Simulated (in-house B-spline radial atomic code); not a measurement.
Inner levels of uranium as electrons are removed. A shift is the extra binding of the orbital against the neutral atom ([Rn] 5f3 6d1 7s2). Computed with a radial B-spline atomic code at the basis-set limit: non-relativistic Hartree-Fock, average of the configuration, point nuclei.

This level leaves out relativity, spin-orbit splitting included, which matters for heavy ions.

```csv
ion,configuration,shift of 3s (eV),shift of 2s (eV),shift of 2p (eV),radius of 3s (bohr),radius of 2s (bohr),radius of 2p (bohr),Σ<r²> (bohr²)
U31+,[Kr] 4d10 4f14 5s1,860.63,884.89,887.9,0.17075,0.068737,0.058018,5.4381
U32+,[Kr] 4d10 4f14,903.86,930.11,933.7,0.17074,0.068736,0.058016,4.911
U33+,[Kr] 4d10 4f13,976.95,1003.83,1007.12,0.17067,0.068738,0.058018,4.7137
U34+,[Kr] 4d10 4f12,1051.38,1079.04,1082.03,0.17059,0.06874,0.05802,4.5239
U35+,[Kr] 4d10 4f11,1127.14,1155.75,1158.43,0.17051,0.068742,0.058023,4.3412
U36+,[Kr] 4d10 4f10,1204.22,1233.94,1236.31,0.17042,0.068744,0.058025,4.1652
U37+,[Kr] 4d10 4f9,?,?,?,?,?,?,?
U38+,[Kr] 4d10 4f8,1362.29,1394.77,1396.48,0.17023,0.068749,0.058029,3.8318
U39+,[Kr] 4d10 4f7,1443.24,1477.38,1478.76,0.17013,0.068751,0.058032,3.6737
U40+,[Kr] 4d10 4f6,?,?,?,?,?,?,?
U41+,[Kr] 4d10 4f5,1608.94,1647.01,1647.69,0.1699,0.068755,0.058036,3.3735
U42+,[Kr] 4d10 4f4,1693.65,1734,1734.33,0.16978,0.068757,0.058038,3.2308
U43+,[Kr] 4d10 4f3,1779.6,1822.45,1822.42,0.16966,0.068759,0.058041,3.0928
U44+,[Kr] 4d10 4f2,1866.76,1912.34,1911.95,0.16953,0.068761,0.058043,2.9591
U45+,[Kr] 4d10 4f1,1955.12,2003.67,2002.91,0.16939,0.068763,0.058045,2.8297
U46+,[Kr] 4d10,?,?,?,?,?,?,?
U47+,[Kr] 4d9,2129.34,2190.64,2190.25,0.16909,0.068755,0.058038,2.5639
```

(1) Fill in the row of U37+.

(2) Fill in the row of U40+.

(3) Fill in the row of U46+.

## Answers

(1) shift of 3s (eV): 1282.61; shift of 2s (eV): 1313.62; shift of 2p (eV): 1315.66; radius of 3s (bohr): 0.17033; radius of 2s (bohr): 0.068747; radius of 2p (bohr): 0.058027; Σ<r²> (bohr²): 3.9955.

(2) shift of 3s (eV): 1525.47; shift of 2s (eV): 1561.47; shift of 2p (eV): 1562.5; radius of 3s (bohr): 0.17002; radius of 2s (bohr): 0.068753; radius of 2p (bohr): 0.058034; Σ<r²> (bohr²): 3.5211.

(3) shift of 3s (eV): 2044.69; shift of 2s (eV): 2096.44; shift of 2p (eV): 2095.31; radius of 3s (bohr): 0.16925; radius of 2s (bohr): 0.068765; radius of 2p (bohr): 0.058047; Σ<r²> (bohr²): 2.7042.

Cost: 18 timed runs behind this needed 0.05 to 0.16 s of wall time each (median 0.09 s), on one thread (processor not recorded).
